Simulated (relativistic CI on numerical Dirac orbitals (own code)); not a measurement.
What each ingredient does to the levels of Bh I

Base calculation: Dirac-Coulomb-Breit CI, separate exchange-only KLI orbitals for each configuration, a model potential for QED, valence Slater integrals scaled by 0.85, P86 correlation energy added to each configuration.

Configuration list (outside the closed core [Rn] 5f14): 6d⁵7s², 6d⁶7s, 6d⁷, 6d⁵7s7p, 6d⁴7s²7p, 6d⁵7s7d, 6d⁴7s²8s, 6d⁶7p, 6d⁴7s²8p, 6d⁴7s²7d, 6d⁴7s²9s, 6d⁴7s²6f, 6d⁵7s8s, 6d⁴7s²9p, 6d⁴7s²8d, 6d⁴7s²10s, 6d⁴7s²7f, 6d⁴7s²10p, 6d⁴7s²9d, 6d⁴7s²5g, 6d⁴7s²10d, 6d⁶7d, 6d⁵7s8p, 6d³7s²7p7d, 6d⁵7p², 6d⁴7p³, 6d⁴7p²8s, 6d⁴7p²8p. Double excitations out of closed p, d and f shells are left out; levels of such configurations are missing from the list, as are those of other unlisted configurations, and high levels can miss mixing partners. These lack a partner that the ground configuration has and come out too high: 6d⁴7s²7d, 6d⁴7s²9s, 6d⁴7s²6f, 6d⁴7s²9p, 6d⁴7s²8d.

Variants: (1) self-excluded LDA correlation estimate; (2) valence Slater integrals scaled by 0.75; (3) only the first configuration. Shifts of the energy above 6d⁵7s² ⁶S5/2, in cm⁻¹, for the lowest level and the first level of each name with at least 55 % of one term (blank where a level changes its place among those of its configuration and J or its character, or is not in the variant):

```tsv
Level	Base	Δ(1)	Δ(2)	Δ(3)
6d⁵7s² ⁶S5/2	0.0	0.0	0.0	0.0
6d⁴7s²7p ⁶F°3/2	14748.0	+461.1	+468.6	
6d⁵7s7p ⁸P°5/2	15295.4	+263.1	+2793.7	
6d⁵7s² ⁴G11/2	15938.7	-27.6	-1452.4	-450.3
6d⁵7s² ⁴G9/2	16590.2	-28.2	-1398.4	-99.1
6d⁵7s² ⁴D1/2	21987.6	-34.7	-1107.2	+2142.9
6d⁵7s² ²I11/2	24238.1	-30.6	-1818.4	-1041.8
6d⁶7s ⁶D7/2	26759.0	-302.7	-245.9	
6d⁵7s² ²I13/2	27419.6	-26.0	-2048.5	-1571.8
6d⁵7s² ²G7/2	29223.4	-67.7	-1899.4	+2253.9
6d⁵7s7p ⁸P°9/2	29329.4	+259.5	+1541.1	
6d⁶7s ⁶D3/2	29760.6	-246.0	-460.6	
6d⁶7s ⁶D1/2	30064.2	-251.4	+85.3
```

Correlation outside the listed configurations is missing or only estimated: errors of thousands of cm⁻¹ between configurations and terms are usual at this charge. Rates and lifetimes follow the computed energies and can be off by large factors. The fine structure of a lone outer electron comes out too small, for d and f at times inverted, and misplaced configurations move strength between like terms.

Ionisation energy from the two ground configurations alone: base 7.8 eV; self-excluded LDA correlation estimate 7.939 eV; valence Slater integrals scaled by 0.75 7.653 eV. The NIST ASD value (semi-empirical) is 7.7 eV.

LS names give the leading component of a level, which can be under half, so a name can repeat, a term be missing and a line seem to break the LS rules.

Run times: 4 timed runs behind this took 0.14 to 13 s of wall time each, on one thread of Intel Xeon 6975P-C (Granite Rapids). The hosts were shared, so the times are rough.
